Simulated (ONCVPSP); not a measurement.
In: ONCV pseudisation with PBE, scalar-relativistic reference atom.

ONCVPSP 4.0.1 input, shortened (lines: element, Z, core and valence counts, functional; n l f; lmax; l rc ep ncon nbas qcut; lloc lpopt rc5 dvloc0; l nproj debl; icmod fcfact rcfact), PBE, scalar-relativistic:

```
  In 49.00    9    1        4      upf
    1    0    2.00
    2    0    2.00
    2    1    6.00
    3    0    2.00
    3    1    6.00
    3    2   10.00
    4    0    2.00
    4    1    6.00
    4    2   10.00
    5    0    1.00
    2
    0    2.10    0.00    5    8    2.90
    1    1.75    0.08    4    8    4.70
    2    2.00    0.06    4    9    5.70
    4    5    1.15    1.00
    0    2    0.70
    1    3    2.30
    2    2    1.30
    2    0.25    1.10
```

All-electron outer shells of the reference configuration (PBE, scalar-relativistic, ld1.x):

| shell | level (eV) | outermost node (bohr) | outermost maximum (bohr) |
| --- | --- | --- | --- |
| 4d | -36.53 | 0.40 | 0.94 |
| 5s | -23.67 | 1.02 | 2.06 |

Q: Is a potential produced?

A: No. ONCVPSP 4.0.1 stopped with "ERROR pspot: first pseudo wave function has node, program will stop": the optimised pseudo-wave of the first projector has a node, so the radial equation cannot be inverted for a potential. It happened in the d channel.

Cost: the ONCVPSP run behind this lasted 1.9 s of wall time on one thread (processor not recorded).
